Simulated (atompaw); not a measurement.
## plutonium (Pu): PAW (atompaw) pseudisation with PBE, scalar-relativistic reference atom.

The input file (atompaw 4.2.0.5):

```
Pu 94
GGA-PBE scalarrelativistic loggrid 2001 logderivrange -10 5 376
7 7 6 5 0 0
7 1 0
6 2 0
5 3 6
0 0 0
c
c
c
c
c
v
v
c
c
c
c
v
v
c
c
v
v
c
v
3
2.45 2.00 2.40 2.30
n
n
n
y
2.7
n
custom polynom gramschmidtortho sinc
bessel
2.40
2.45
2.20
0.80
1.10
1.70
2.45
1.40
PWSCFOUT
UPFDX 0.0125d0 UPFXMIN -7.d0 UPFZMESH 94.d0
END
```

Command:

```bash
atompaw < Pu.input > Pu.log
```

Resulting log (summary file):

```
[... start of the log left out ...]
         rc =    2.4629779144297053
        irc =         1500
   rc_shape =    2.0135333612220236
    rc_vloc =    2.4121740732387940
    rc_core =    2.3136884743874284
   Vloc: truncated form - Vps(r)=A.sin(qr)/r for r<rc
   Projector type: polynomial pseudization + Gram-Schmidt ortho.
   Sinc^2 compensation charge shape zeroed at   2.0135E+00

 Number of basis functions     8
 No.   n  nodes  l      Energy         Cp coeff         Occ
  1    6    5    0   -0.3602523E+01  0.1000000E+01  0.2000000E+01
  2    7    6    0   -0.2831331E+00  0.1972368E+01  0.2000000E+01
  3    6    4    1   -0.1644995E+01  0.1000000E+01  0.6000000E+01
  4    7    5    1   -0.7072947E-01  0.9053161E+00  0.0000000E+00
  5    5    2    2   -0.7788896E+01  0.1000000E+01  0.1000000E+02
  6    6    3    2   -0.9674386E-01  0.1167420E+01  0.0000000E+00
  7    5    1    3   -0.1449607E+00  0.1000000E+01  0.6000000E+01
  8  999    2    3    0.2700000E+01  0.1072389E+01  0.0000000E+00

 Eigenvalues of overlap operator (in the basis of projectors):
    1       -8.33609203E-02
    2        4.24004015E-01
    3        9.71588555E-01
    4        4.93252581E+00
    5        1.83916689E+01
    6        3.03726700E+01
    7        3.71140351E+01
    8        6.34770747E+01

The overlap operator has at least one negative eigenvalue!
It might be not positive definite...
Program is stopping.
This probably means that your projectors are too similar
or that your PAW basis is incomplete.
Advice: try to change your input parameters (f.i. : reference energies).
```

The run stopped because the overlap operator built from these waves and projectors is not positive definite.

The run took about 14 s on one core of a shared server CPU.
